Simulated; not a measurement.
Values are calculated unless marked as measured or tabulated.
How relativity changes the ionisation of the bohrium ion Bh+ ([Rn] 5f14 6d4 7s2) to Bh2+ ([Rn] 5f14 6d4 7s1). Spin-unpolarised spherical Kohn-Sham, BLYP, point nucleus unless stated (finite: rms radius 5.9733 fm), a radial shooting solver on a logarithmic mesh with Libxc functionals. A level marked "c x" has the speed of light scaled by that factor and shares open shells by 2j + 1; other Dirac levels either fill j = l - 1/2 first or share by 2j + 1.

| level | E(Bh+) (hartree) | E(Bh2+) (hartree) | IE (eV) | HOMO | <r> HOMO (bohr) |
|---|---|---|---|---|---|
| non-rel. | -36739.8929 | -36739.3634 | 14.408 | 7s | 3.323 |
| scalar-rel. | -41570.4642 | -41569.7711 | 18.859 | 6d | 2.056 |
| scalar-rel., finite nucleus | -41481.0289 | -41480.3393 | 18.764 | 6d | 2.055 |
| Dirac, 2j+1 shares | -41886.6986 | -41886.0061 | 18.846 | 6d5/2 | 2.125 |
| Dirac, low j first | -41886.8593 | -41886.1786 | 18.522 | 6d3/2 | 2.001 |
| Dirac, 2j+1 shares, finite nucleus | -41793.9789 | -41793.2898 | 18.751 | 6d5/2 | 2.123 |
| Dirac, c x 1.5 | -38535.0287 | -38534.4488 | 15.780 | 7s1/2 | 3.086 |
| Dirac, c x 2 | -37686.5573 | -37686.0021 | 15.108 | 7s1/2 | 3.196 |

NIST Atomic Spectra Database: 17.5 eV (semi-empirical). The relativistic part of the total energy of Bh+ is -5054 hartree (Dirac, 2j+1 shares, finite nucleus), 14 % of the non-relativistic value. Spin polarisation and multiplet splitting of open shells are left out at every level.

Beside tabulated values, note that relativity, absent from the non-relativistic runs, is large for the heavy elements, and spin-unpolarised runs miss the spin-polarisation part of the exchange energy of open shells, and scalar-relativistic runs lack spin-orbit coupling.

Cost: 16 timed runs behind this took 0.19 to 0.33 s of wall time each (median 0.29 s), on one thread (processor not recorded).
